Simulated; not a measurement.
Compare A (`C[O][V]([CH3])(=[NH])[OH]`) with its isomer B (`C[O][V]([CH3])([NH2])=[O]`).

Isolated molecules relaxed with PBE0-D4/def2-TZVP; ΔE leaves out vibrations. CBS: MP2 limit from def2 TZ/QZ plus the TZ coupled-cluster correction, frozen cores. Functionals use def2-TZVPP. B3LYP here is the variant with VWN-RPA as its local correlation; programs differ in this. For V outer-core shells are correlated without core-valence functions, which leaves a few kJ/mol of doubt a bond. Scalar relativity is left out up to krypton. One conformer a species, not always the lowest.

Q: Which is lower in electronic energy at CCSD(T)/CBS, and by how much? (Best estimate.)

A: the program gave: B, by 55.3 kJ/mol.

Q: Give E(B) − E(A) in kJ/mol with HF/def2-TZVPP, B2PLYP, B3LYP-D4, r2SCAN-D4, MP2/def2-TZVPP, CCSD(T)/def2-TZVPP, LDA (SPW92). (An estimate is asked.)

A: Computed: HF/def2-TZVPP -58.0, B2PLYP -64.2, B3LYP-D4 -64.8, r2SCAN-D4 -70.4, MP2/def2-TZVPP -56.3, CCSD(T)/def2-TZVPP -59.6, LDA (SPW92) -63.2. None reverses the order clearly.

Q: Does the order hold for the free energy at 298.15 K (harmonic terms from PBE0-D4)? (An estimate is asked.)

A: Computed: Yes: G(B) − G(A) = -49.6 kJ/mol, for one conformer each.

Largest T1 diagnostic: 0.030.

From BLYP to BHLYP (50 % exact exchange), in def2-TZVPP and without D4, E(B) − E(A) moves by +6.6 kJ/mol. Leaving LDA and LC-ωPBE aside and taking each functional with its dispersion term where it has one, the values, not all of them listed here, spread over 10.1 kJ/mol, from revPBE-D4 to BHLYP-D4. LDA lies +5.9 kJ/mol from PBE without D4.

Wall-clock times of runs on species here (14 atoms): BHLYP-D4/def2-TZVPP single point (2 runs), 7.5 to 10 s each; PBE0-D4/def2-TZVPP single point (2 runs), 8.5 to 25 s each; B3LYP-D4/def2-TZVPP single point (2 runs), 12 to 35 s each; PBE0-D4/def2-TZVP vibrational analysis (2 runs), 3.3 to 5.4 min each. They ran on one NVIDIA H100 GPU, with 2 to 3 threads (processor not recorded). Some GPUs were shared with other jobs. The program was a development build.
